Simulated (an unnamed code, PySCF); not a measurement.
C6H6O, SMILES C#CCC1COC=1. Atoms are numbered in the order given.

```xyz
13

C      2.3463    -0.9633    -1.6080
C      1.6162    -1.0243    -0.6439
C      0.7032    -1.0882     0.5037
C     -0.3429    -0.0236     0.4792
C     -0.7904     0.9669     1.2713
O     -1.7767     1.4720     0.4447
C     -1.3805     0.4392    -0.5212
H      3.0002    -0.9098    -2.4575
H      1.2804    -1.0041     1.4404
H      0.2366    -2.0920     0.5243
H     -0.5952     1.4035     2.2535
H     -2.2220    -0.2400    -0.7314
H     -1.0059     0.8969    -1.4496
```

Geometry optimised at B3LYP-D3(BJ)/def2-SVP. The structure was generated by enumeration, and PubChem lists no compound with its InChIKey, so it may never have been made. Other conformers were not sampled.

Two levels are set side by side: PBE-D3(BJ)/def2-SVP (unnamed code) and B3LYP-D3(BJ)/def2-SVP (unnamed code). Each level has its own optimised geometry; the coordinates shown are those of the second. Frequencies come from the Hessian of PySCF at each geometry. Differences are taken from unrounded values.

```
quantity                            B3LYP-D3(BJ)  PBE-D3(BJ)  PBE-D3(BJ) minus B3LYP-D3(BJ)
----------------------------------  ------------  ----------  -----------------------------
mean bond length (Å)                       1.266       1.273                          0.007
bond C1–C2 (Å)                             1.211       1.222                          0.012
bond C2–C3 (Å)                             1.468       1.467                         -0.001
bond C3–C4 (Å)                             1.493       1.494                          0.002
bond C4–C5 (Å)                             1.345       1.356                          0.011
bond C4–C7 (Å)                             1.514       1.513                         -0.001
bond C5–O6 (Å)                             1.382       1.388                          0.005
bond O6–C7 (Å)                             1.469       1.476                          0.007
bond C1–H8 (Å)                             1.073       1.081                          0.007
bond C3–H9 (Å)                             1.103       1.112                          0.008
bond C3–H10 (Å)                            1.107       1.116                          0.009
bond C5–H11 (Å)                            1.092       1.101                          0.009
bond C7–H12 (Å)                            1.102       1.110                          0.009
bond C7–H13 (Å)                            1.101       1.109                          0.009
highest harmonic wavenumber (cm⁻¹)          3471        3409                            -63
mean harmonic wavenumber (cm⁻¹)             1335        1296                            -39
zero-point energy (kcal/mol)               62.96       61.12                          -1.84
```

Exact exchange shortens and stiffens bonds; PBE has none. Differences between two approximate levels are no errors against the true value.
